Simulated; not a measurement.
Computed with an electronic-structure code on PBE0-D4/def2-TZVP structures; ΔE is electronic, products minus reactants. CBS: MP2 limit from def2 TZ/QZ plus the TZ coupled-cluster correction, frozen cores. This one scheme is used for every species. DFT in def2-TZVPP. Elements past krypton have def2 core potentials. For Sn outer-core shells are correlated without core-valence functions, which leaves a few kJ/mol of doubt a bond. One conformer a species, not always the lowest.

`[F][Sn][Cl]` + `CC[SiH2]O[SiH3]` → `[SiH3][O][Sn][Cl]` + `CC[SiH2]F`  (redistribution)

```tsv
level	ΔE (kcal/mol)
ωB97M-V	-2.3
MP2/def2-QZVPP	-4.1
```

**Question.** What does CCSD(T)/CBS give? (An estimate is asked.)

**Answer.** The program gave: -3.4 kcal/mol. The listed levels differ from it by 1.1, -0.7 kcal/mol.

Largest T1 diagnostic among the species: 0.016.

In def2-TZVPP, CCSD(T) changes the Hartree–Fock value by −1.5 kcal/mol (the triples alone add −0.2 kcal/mol) and MP2 changes it by −2.1 kcal/mol.

CCSD(T)/CBS has its own doubt, a few kJ/mol and more with outer-core shells, so smaller differences from it don't rank the levels.

Wall times of runs on species here: PBE0-D4/def2-TZVP vibrational analysis (3 runs), 23 s to 2.8 min each. They ran on 2 threads of AMD EPYC 7R13 (where recorded), plus one NVIDIA H100 GPU for one of the runs. Some shared hosts and GPUs; development build.
